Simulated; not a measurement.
Isomers of C$_{7}$H$_{9}$N, relaxed with PBE0-D4/def2-TZVP; electronic energies, one conformer each and not always the lowest. Functionals use def2-TZVPP; CBS adds triple-zeta CCSD(T) − MP2 to the MP2 limit of def2-TZVPP and def2-QZVPP.

**Question.** Order them by energy at frozen-core CCSD(T)/CBS, lowest first. (Best estimate.)
A. `CNc1ccccc1`
B. `N#CC1C=CCCC1`
C. `Cc1cccc(C)n1`
D. `Cc1ccc(N)cc1`
E. `Cc1ccccc1N`
F. `Cc1cncc(C)c1`
G. `Cc1ccncc1C`

**Answer.** E (0.0 kJ/mol), D (5.2 kJ/mol), C (11.9 kJ/mol), G (19.6 kJ/mol), F (24.2 kJ/mol), A (40.5 kJ/mol), B (81.1 kJ/mol).

**Question.** How do B2PLYP, PBE0-D4, r2SCAN-D4, HF/CBS(def2) place them (kJ/mol, against `Cc1ccccc1N`)? (Estimate.)

**Answer.** Computed: 
```
        isomer  B2PLYP  PBE0-D4  r2SCAN-D4  HF/CBS(def2)
`Cc1cccc(C)n1`     8.5     15.0       14.5          -2.7
  `CNc1ccccc1`    37.0     39.0       39.8          30.9
  `Cc1ccncc1C`    17.9     23.2       23.4          11.7
`Cc1cncc(C)c1`    20.4     27.0       27.3          14.1
`Cc1ccc(N)cc1`     3.5      4.6        4.8           0.6
`N#CC1C=CCCC1`    96.2    115.2      121.0          63.0
```

Wall-clock times of runs on species here (17 atoms): PBE0-D4/def2-TZVPP single point (7 runs), 2.4 to 6.5 s each; PBE0-D4/def2-TZVP relaxation (7 runs), 16 to 54 s each. They ran on one NVIDIA H100 GPU, with 2 threads of AMD EPYC 7R13. The hosts and some GPUs were shared, so the times are rough. The program was a development build.
